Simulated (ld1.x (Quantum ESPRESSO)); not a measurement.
Cutoff test, Sr, TM

```json
{
 "Element": "strontium (Sr)",
 "Generator": "ld1.x (Quantum ESPRESSO) 7.5",
 "Type": "norm-conserving Troullier–Martins (Kleinman–Bylander form)",
 "Functional": "LDA (PZ)",
 "Relativity": "scalar-relativistic",
 "Frozen core": "[Kr]",
 "Valence charge": "2",
 "Reference configuration": "4d0 5s2 5p0",
 "Partial waves": "5s (bound): rc 2.85 bohr; 5p (bound, empty): rc 3.80 bohr; 4d (bound, empty): rc 2.75 bohr",
 "Local potential": "all-electron potential smoothed inside 2.85 bohr (lloc = -1)",
 "Core correction": "none"
}
```

The pseudo-atom Hamiltonian at the reference potential is diagonalised in spherical Bessel functions j_l(qr) that vanish at 20 bohr, with q² up to the cutoff. All-electron valence levels (Ry): 5s -0.2680, 5p -0.0970, 4d -0.1033.

Question: How do the lowest levels (Ry) of each channel move with the cutoff, and are there ghosts?

Answer:

```csv
cutoff (Ry),s #1,s #2,p #1,p #2,d #1,d #2,f #1,Σ f·Δε (mRy)
8,-0.3886,-0.2662,-0.0970,0.0461,-0.0598,0.0581,0.0934,3.4
10,-0.4315,-0.2672,-0.0970,0.0461,-0.0770,0.0544,0.0934,1.6
12,-0.4400,-0.2672,-0.0970,0.0461,-0.0901,0.0521,0.0934,1.5
15,-0.4404,-0.2674,-0.0970,0.0461,-0.0979,0.0509,0.0934,1.1
18,-0.4407,-0.2678,-0.0970,0.0461,-0.1024,0.0502,0.0934,0.3
21,-0.4408,-0.2678,-0.0970,0.0461,-0.1031,0.0501,0.0934,0.2
25,-0.4409,-0.2678,-0.0970,0.0461,-0.1032,0.0501,0.0934,0.2
400,-0.4415,-0.2680,-0.0970,0.0461,-0.1033,0.0501,0.0934,0.0
```

Result: ghost state, extra bound levels that the all-electron valence spectrum of the same l lacks: s at -6.0 eV (a true bound ghost makes a file unfit for plane-wave use); 10 mRy is reached at 8 Ry and 1 mRy at 18 Ry.

The cutoffs count occupied waves only; the empty 4d level needs 15 Ry at the loose tolerance.

Cost: the run behind this needed 3.2 s of wall time on one thread (processor not recorded).
